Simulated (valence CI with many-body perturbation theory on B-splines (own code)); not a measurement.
## Level structure of Ac16+

Method: configuration interaction combined with many-body perturbation theory (CI+MBPT): five valence electrons over a frozen Dirac-Fock core [Xe] 4f14, a basis of 7 s, 7 p, 8 d, 6 f, 4 g, 1 h functions for each j, with the one-electron correlation potential Σ1, the two-electron term Σ2, the three-electron term Σ3, Breit, model QED; selected CI, second order for the rest, scaled by the run's own slope (own B-spline code, finite nucleus).

No measured spectrum was set against this ion. As an estimate, terms of the open shell hold to 2 to 4 % of their energy, and close levels can change places. Among the levels kept, up to 800 cm⁻¹ of a level comes from second order outside the variational space, and about a tenth of that is noise between levels of different J, which matters for small intervals. Excitations out of the core, of the other parity, are not computed and may begin above about 67.5 eV (a cautious bound); beyond it only levels of the ground parity were kept, without lifetimes.

Levels 91 to 100 of 100, with energies above the lowest level, (5d3/2^4 5d5/2) J=5/2. "Leading %" is the weight of the configuration and term that name the level; weights of strongly mixed levels are sums over their largest components and can fall short. In the jj column 3d3/2^4 stands for four electrons in 3d with j = 3/2.

```tsv
No.	Configuration	Term	J	E (cm⁻¹)	Leading %	Second component	g	Leading jj
91	5d4 6s	2G	9/2	863360	74	18 % 5d4 6s 4F	1.144	5d3/2 5d5/2^3 6s (93 %)
92	5d4 6s	2G	7/2	866840	63	29 % 5d4 6s 2F	0.967	5d3/2 5d5/2^3 6s (92 %)
93	5d4 6s	2P	1/2	866970	70	15 % 5d4 6s 4P	1.048	5d3/2 5d5/2^3 6s (86 %)
94	5d4 6s	2D	5/2	867640	66	22 % 5d4 6s 4P	1.268	5d3/2 5d5/2^3 6s (73 %)
95	5d4 6s	2D	3/2	871790	56	34 % 5d4 6s 2P	0.992	5d3/2 5d5/2^3 6s (78 %)
96	5d4 6s	4F	9/2	887940	46	24 % 5d4 6s 2G	1.238	5d5/2^4 6s (93 %)
97	5d4 6s	2F	7/2	896580	44	18 % 5d4 6s 2G	1.084	5d5/2^4 6s (93 %)
98	5d4 6s	2D	5/2	908250	51	15 % 5d4 6s 4D	1.221	5d5/2^4 6s (78 %)
99	5d4 6s	2D	3/2	910100	56	15 % 5d4 6s 2P	0.891	5d5/2^4 6s (84 %)
100	5d4 6s	2S	1/2	949180	57	24 % 5d4 6s 4P	1.929	5d5/2^4 6s (82 %)
```

The calculation behind this needed 25 min of wall time on one thread of Intel Xeon at 2.3 GHz. The host was shared with other jobs, which can slow a run.
